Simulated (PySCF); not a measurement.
Al(H)3(OMe2) (C2H9AlO), SMILES COC.[AlH3] (of its parts, which are bonded in the computed structure), neutral, multiplicity 1.

The structure is a stationary point at B3LYP-D3(BJ)/def2-SVP. The structure was generated by enumeration; whether it is a known compound was not checked.

Two levels are set side by side: PBE/def2-TZVP (PySCF) and B3LYP/def2-TZVP (PySCF). Same geometry, gas phase. Differences are taken from unrounded values.

| quantity | B3LYP |
|---|---|
| orbital gap (eV) | 7.10 |
| highest occupied level (eV) | -7.18 |
| lowest empty level (eV) | -0.08 |
| dipole moment (D) | 5.13 |
| mean polarisability (bohr³) | 60.9 |

Question: What does PBE give, and how far is it from B3LYP? (Estimate from the structure and the level; the computed values follow.)

Answer: 
```csv
quantity,PBE,PBE minus B3LYP
orbital gap (eV),5.39,-1.71
highest occupied level (eV),-6.11,1.07
lowest empty level (eV),-0.72,-0.64
dipole moment (D),5.01,-0.13
mean polarisability (bohr³),63.4,2.5
```

PBE's occupied levels lie high since its potential decays too fast outside the molecule; exact exchange lowers them and widens the gap. PBE's more diffuse valence density responds more strongly to a field. Differences between two approximate levels are no errors against the true value.

Rough cost on one machine, each run with all the roots and properties that it gave: B3LYP against PBE within a factor of 2.
